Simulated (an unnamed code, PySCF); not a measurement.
In(F)2(Cl)(NH3) (ClF₂H₃InN), SMILES N.[F][In]([F])[Cl] (of its parts, which are bonded in the computed structure), neutral, multiplicity 1. Atoms are numbered in the order given.

```xyz
8

In     0.1548    -0.2122     0.2699
F      2.1055    -0.3687     0.4798
F     -0.9411    -1.4217     1.3701
Cl    -0.7656     1.8208    -0.4744
N      0.0855    -1.5810    -1.5827
H     -0.3111    -1.1375    -2.4139
H     -0.4740    -2.4062    -1.3528
H      1.0391    -1.8840    -1.7961
```
Charge 0, spin multiplicity 1.

Geometry: B3LYP-D3(BJ)/def2-SVP. The structure was generated by enumeration; whether it is a known compound was not checked. The def2 effective core potentials stand for the cores of In; spin–orbit coupling is left out.

Two levels are set side by side: PBE-D3(BJ)/def2-SVP (unnamed code) and B3LYP-D3(BJ)/def2-SVP (unnamed code). Each level has its own optimised geometry; the coordinates shown are those of the second. Frequencies come from the Hessian of PySCF at each geometry. Differences are taken from unrounded values.

```
quantity                            B3LYP-D3(BJ)  PBE-D3(BJ)  PBE-D3(BJ) minus B3LYP-D3(BJ)
----------------------------------  ------------  ----------  -----------------------------
mean bond length (Å)                       1.666       1.675                          0.009
bond In1–F2 (Å)                            1.968       1.982                          0.013
bond In1–F3 (Å)                            1.968       1.982                          0.013
bond In1–Cl4 (Å)                           2.353       2.360                          0.007
bond In1–N5 (Å)                            2.305       2.314                          0.009
bond N5–H6 (Å)                             1.022       1.029                          0.007
bond N5–H7 (Å)                             1.023       1.030                          0.007
bond N5–H8 (Å)                             1.023       1.030                          0.007
highest harmonic wavenumber (cm⁻¹)          3585        3521                            -64
mean harmonic wavenumber (cm⁻¹)             1041        1013                            -28
zero-point energy (kcal/mol)               26.79       26.08                          -0.71
```

Exact exchange shortens and stiffens bonds; PBE has none. Differences between two approximate levels are no errors against the true value.
